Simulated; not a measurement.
Values are calculated unless marked as measured or tabulated.
Task: Md II, configuration [Rn] 5f13 7s1. Level of theory: Dirac Kohn-Sham, exchange-only B88, spin-unpolarised, spherical densities, finite nucleus; open shells fill j = l - 1/2 first; Fermi nuclear charge, rms radius 5.89 fm (estimated from 0.836 A^(1/3) + 0.57 fm) (a radial shooting solver on a logarithmic mesh with Libxc functionals). Some entries of the table are withheld. Estimate them.

orbital,occ.,eigenvalue (eV),<r^2> (bohr^2),r(max) (bohr)
1s1/2,2,-145780.6,0.0001990,0.006778
2s1/2,2,-28248.01,0.002882,0.04183
2p1/2,2,-27376.05,0.001934,0.02891
2p3/2,4,-21216.37,0.003088,0.03909
3s1/2,2,-7337.511,0.01874,0.1188
3p1/2,2,-6927.590,0.01663,0.1092
3p3/2,4,-5474.080,0.02264,0.1292
3d3/2,4,-4828.365,(1),0.09854
3d5/2,6,-4551.281,(2),0.1037
4s1/2,2,-1968.036,0.08530,0.2633
4p1/2,2,-1775.731,0.08393,0.2583
4p3/2,4,-1379.398,0.1094,0.2959
4d3/2,4,-1075.843,0.1062,(3)
4d5/2,6,-1005.895,0.1139,(4)
4f5/2,6,-605.8047,0.1025,0.2437
4f7/2,8,-586.2580,0.1060,0.2481
5s1/2,2,-456.7502,0.3468,0.5345
5p1/2,2,-376.5562,0.3683,0.5445
5p3/2,4,-272.9450,0.4813,0.6191
5d3/2,4,(5),0.5795,0.6537
5d5/2,6,(6),0.6261,0.6770
6s1/2,2,-67.0726,1.703,1.121
6p1/2,2,(7),2.138,1.213
6p3/2,4,(8),3.177,1.441
5f5/2,6,-12.1388,1.426,0.7973
5f7/2,7,-10.0023,1.578,0.8149
7s1/2,1,-9.0858,13.89,3.013

Result: 
(1) 3d3/2 <r^2> (bohr^2): 0.01678
(2) 3d5/2 <r^2> (bohr^2): 0.01835
(3) 4d3/2 r(max) (bohr): 0.2824
(4) 4d5/2 r(max) (bohr): 0.2927
(5) 5d3/2 eigenvalue (eV): -155.5871
(6) 5d5/2 eigenvalue (eV): -140.3295
(7) 6p1/2 eigenvalue (eV): -43.2348
(8) 6p3/2 eigenvalue (eV): -27.7504

Time and hardware: the run behind this took 0.19 s of wall time on one thread (processor not recorded).
